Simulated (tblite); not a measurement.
Species: C8H13OP.
Numbering: `[CH:1]#[C:2][CH2:3][P:4]([CH:5]=[CH2:6])[CH2:7][CH2:8][CH2:9][OH:10]` (hydrogens: H11 on C1; H12, H13 on C3; H14 on C5; H15, H16 on C6; H17, H18 on C7; H19, H20 on C8; H21, H22 on C9; H23 on O10)

Computed with GFN2-xTB (tblite), gas phase: L-BFGS steps from a force-field or distance-geometry start until the largest atomic force falls under 0.01 eV/Å.

Step 18: E = -822.0919 eV
```
atom  x, y, z in Å  |  force x, y, z in eV/Å
C1      2.9550    2.0007    0.7903   -0.075  -0.091  -0.022
C2      2.3022    1.3400    0.0314    0.083   0.055  -0.044
C3      1.5897    0.7165   -1.0583    0.071   0.108  -0.124
P4      0.3700   -0.6542   -0.7766    0.103   0.049  -0.148
C5      1.4130   -1.9494   -0.0524    0.092  -0.153   0.069
C6      0.8188   -3.0808    0.2938   -0.135  -0.060   0.099
C7     -0.4933   -0.0236    0.7462   -0.199   0.024   0.076
C8     -1.9933   -0.0633    0.4844   -0.134   0.080  -0.055
C9     -2.3477    0.8491   -0.6819    0.025   0.090  -0.108
O10    -2.0733    2.2069   -0.4372   -0.027   0.004  -0.017
H11     3.5239    2.5738    1.4629   -0.077  -0.130   0.053
H12     1.0121    1.5002   -1.5644   -0.009   0.022  -0.025
H13     2.3035    0.3108   -1.7826    0.111   0.037  -0.034
H14     2.4871   -1.8472   -0.0306    0.108   0.087  -0.072
H15    -0.2577   -3.1364    0.2582   -0.078  -0.136  -0.051
H16     1.3201   -3.9693    0.6367    0.143   0.065   0.090
H17    -0.1698    0.9944    0.9583    0.040   0.088  -0.015
H18    -0.2549   -0.6572    1.5924    0.136  -0.132   0.228
H19    -2.5641    0.2265    1.3703    0.041   0.020   0.079
H20    -2.2848   -1.0741    0.2055   -0.070  -0.147   0.050
H21    -3.3938    0.6968   -0.9803   -0.080   0.096   0.056
H22    -1.7122    0.5755   -1.5304   -0.045   0.057  -0.086
H23    -2.5554    2.4912    0.3473   -0.025  -0.033   0.003
```

Step 19: E = -822.1045 eV
```
atom  x, y, z in Å  |  force x, y, z in eV/Å
C1      2.9485    1.9875    0.7980    0.011   0.002   0.066
C2      2.2979    1.3289    0.0386    0.016  -0.030  -0.144
C3      1.5940    0.7158   -1.0593    0.007   0.004  -0.108
P4      0.3741   -0.6614   -0.7933    0.076   0.051  -0.098
C5      1.4189   -1.9533   -0.0582    0.042  -0.075   0.079
C6      0.8268   -3.0797    0.3047   -0.092  -0.087   0.042
C7     -0.4988   -0.0272    0.7284    0.018   0.003   0.114
C8     -1.9980   -0.0544    0.4825   -0.100  -0.027  -0.071
C9     -2.3577    0.8543   -0.6845   -0.060   0.095  -0.047
O10    -2.0837    2.2107   -0.4364    0.015   0.073  -0.035
H11     3.5162    2.5639    1.4648   -0.027  -0.087   0.131
H12     1.0177    1.5039   -1.5553   -0.043   0.051  -0.081
H13     2.3119    0.3170   -1.7816    0.125   0.035  -0.065
H14     2.4922   -1.8481   -0.0277    0.111   0.104  -0.072
H15    -0.2462   -3.1503    0.2524   -0.141  -0.111  -0.025
H16     1.3326   -3.9591    0.6614    0.157   0.033   0.104
H17    -0.1597    0.9857    0.9374    0.022   0.129  -0.006
H18    -0.2532   -0.6600    1.5753    0.102  -0.119   0.192
H19    -2.5517    0.2384    1.3802    0.031   0.012  -0.007
H20    -2.2872   -1.0679    0.2101   -0.139  -0.131   0.056
H21    -3.4104    0.7083   -0.9673   -0.031   0.063   0.020
H22    -1.7291    0.5805   -1.5400   -0.084   0.066  -0.029
H23    -2.5597    2.4937    0.3528   -0.016  -0.054  -0.016
```

Step 20: E = -822.1148 eV
```
atom  x, y, z in Å  |  force x, y, z in eV/Å
C1      2.9428    1.9762    0.8047    0.063   0.058   0.117
C2      2.2953    1.3202    0.0422   -0.021  -0.072  -0.196
C3      1.5980    0.7159   -1.0627   -0.025  -0.062  -0.089
P4      0.3789   -0.6665   -0.8081    0.035   0.024   0.011
C5      1.4243   -1.9582   -0.0614   -0.016   0.005   0.057
C6      0.8316   -3.0804    0.3144   -0.022  -0.082  -0.009
C7     -0.5031   -0.0299    0.7164    0.187  -0.026   0.110
C8     -2.0034   -0.0479    0.4799   -0.011  -0.112  -0.052
C9     -2.3668    0.8602   -0.6876   -0.104   0.062   0.022
O10    -2.0915    2.2152   -0.4362    0.037   0.104  -0.044
H11     3.5092    2.5540    1.4689    0.003  -0.061   0.181
H12     1.0217    1.5080   -1.5499   -0.053   0.055  -0.118
H13     2.3211    0.3229   -1.7822    0.117   0.039  -0.088
H14     2.4983   -1.8476   -0.0267    0.059   0.093  -0.058
H15    -0.2394   -3.1641    0.2471   -0.129  -0.087   0.002
H16     1.3459   -3.9499    0.6835    0.129   0.021   0.103
H17    -0.1514    0.9811    0.9209   -0.015   0.100   0.002
H18    -0.2506   -0.6642    1.5648    0.051  -0.055   0.102
H19    -2.5412    0.2484    1.3878    0.012   0.004  -0.083
H20    -2.2915   -1.0653    0.2153   -0.178  -0.069   0.057
H21    -3.4246    0.7192   -0.9566   -0.001   0.042  -0.013
H22    -1.7445    0.5855   -1.5484   -0.110   0.073   0.007
H23    -2.5637    2.4945    0.3569   -0.008  -0.055  -0.024
```

Task: Estimate the geometry and energy of step 21. (The exact step hangs on the optimiser's Hessian estimate; all steps are aligned on step 20, rigid shifts and turns removed.)

Result: E = -822.1247 eV, largest force 0.271 eV/Å
```
atom  x, y, z in Å  |  force x, y, z in eV/Å
C1      2.9376    1.9660    0.8109    0.069   0.064   0.114
C2      2.2946    1.3139    0.0416   -0.013  -0.059  -0.175
C3      1.6018    0.7164   -1.0690   -0.025  -0.077  -0.067
P4      0.3840   -0.6700   -0.8204   -0.004  -0.015   0.129
C5      1.4289   -1.9629   -0.0627   -0.065   0.062   0.021
C6      0.8349   -3.0822    0.3228    0.045  -0.058  -0.053
C7     -0.5047   -0.0321    0.7090    0.258  -0.048   0.067
C8     -2.0083   -0.0440    0.4769    0.095  -0.146  -0.018
C9     -2.3758    0.8666   -0.6900   -0.092   0.007   0.078
O10    -2.0968    2.2204   -0.4364    0.034   0.084  -0.033
H11     3.5025    2.5430    1.4765    0.008  -0.058   0.195
H12     1.0247    1.5129   -1.5487   -0.043   0.025  -0.136
H13     2.3319    0.3295   -1.7853    0.079   0.044  -0.101
H14     2.5047   -1.8473   -0.0276   -0.026   0.072  -0.033
H15    -0.2357   -3.1794    0.2420   -0.055  -0.059   0.035
H16     1.3601   -3.9410    0.7049    0.074   0.024   0.088
H17    -0.1460    0.9795    0.9083   -0.048   0.040   0.011
H18    -0.2484   -0.6687    1.5595    0.009   0.023   0.001
H19    -2.5326    0.2571    1.3926   -0.004  -0.006  -0.135
H20    -2.2977   -1.0654    0.2219   -0.189   0.011   0.045
H21    -3.4369    0.7306   -0.9482    0.009   0.026  -0.032
H22    -1.7598    0.5910   -1.5552   -0.117   0.071   0.020
H23    -2.5677    2.4931    0.3597    0.002  -0.027  -0.022
```

The energy changes by -0.0099 eV. The first-order estimate −F·Δx gives -0.0135 eV and the mean of the old and new forces, exact on a quadratic surface, -0.0099 eV. The step makes an angle of 70° with the force vector and moves no atom by more than 0.027 Å.

The cost below is that of the whole relaxation. Time: 2.8 s wall. Hardware: an Arm Neoverse N1 with one thread, shared host with 64 logical CPUs at a one-minute load of 54.
